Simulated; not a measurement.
Basis-set series for CH$_{9}$GeNSi, SMILES `[CH3][GeH2][SiH2]N`. Charge 0, multiplicity 1. The structure was optimised at the PBE0-D4/def2-TZVP level. It is one conformer, not always the lowest.

```
functional       basis  functions  energy (Eh)  HOMO (eV)  LUMO (eV)
   PBE0-D4    def2-SVP        123  -2463.87213      -6.65       0.43
   PBE0-D4  def2-QZVPP        543  -2464.41439      -6.84      -0.18
   ωB97M-V    def2-SVP        123  -2464.15649      -8.76       2.19
   ωB97M-V  def2-QZVPP        543  -2464.70392      -8.96       1.20
```

(1) Give the rows for def2-TZVPP. (An estimate is asked.)

Answers

(1) The program gave:
```csv
functional,basis,functions,energy (Eh),HOMO (eV),LUMO (eV)
PBE0-D4,def2-TZVPP,278,-2464.35349,-6.81,-0.01
ωB97M-V,def2-TZVPP,278,-2464.64487,-8.93,1.55
```

Positive LUMOs are unbound and depend on the basis. Scalar relativity is left out up to krypton.

Wall times of runs on this molecule (13 atoms): PBE0-D4/def2-SVP single point, 1.6 s; PBE0-D4/def2-TZVP vibrational analysis, 3.4 min. They ran on 4 threads of Intel Xeon Platinum 8259CL. The hosts were shared, and the program was a development build.
